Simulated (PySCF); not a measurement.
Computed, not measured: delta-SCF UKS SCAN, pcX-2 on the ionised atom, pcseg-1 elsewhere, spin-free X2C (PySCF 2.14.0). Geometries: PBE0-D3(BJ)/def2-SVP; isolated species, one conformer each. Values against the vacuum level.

Question: Order these sites by rising C 1s binding energy.
A. C3 in `[CH2:1]=[C:2]1[CH2:3][C@@H:4]1[F:5]`
B. C4 in `[CH2:1]=[CH:2][C@@H:3]1[C@H:4]([SiH3:5])[P@H:6]1=[O:7]`
C. C3 in `[CH2:1]=[CH:2][C:3](=[CH2:4])[F:5]`
D. C5 in `[CH3:1][CH:2]([CH3:3])[c:4]1[cH:5][cH:6][cH:7][s:8]1`

Answer: D (289.98 eV), B (290.55 eV), A (291.08 eV), C (293.13 eV).

From the lowest up, the atoms are bonded to: 2 C (aromatic in the SMILES) and H (289.98); C, H, P and Si (290.55); 2 C and 2 H (291.08); F, C (double bond) and C (293.13).

1 of these hole states is spin-contaminated (⟨S²⟩ 0.92, against 0.75; counted from 0.85) and less certain.

Timing: 4 timed runs behind this (inputs of 10 to 18 atoms) took 27 s to 2.8 min of wall time each, on one thread of Arm Neoverse V1 or Intel Xeon Platinum 8259CL (where recorded). Some hosts were shared with other jobs, which can slow a run.
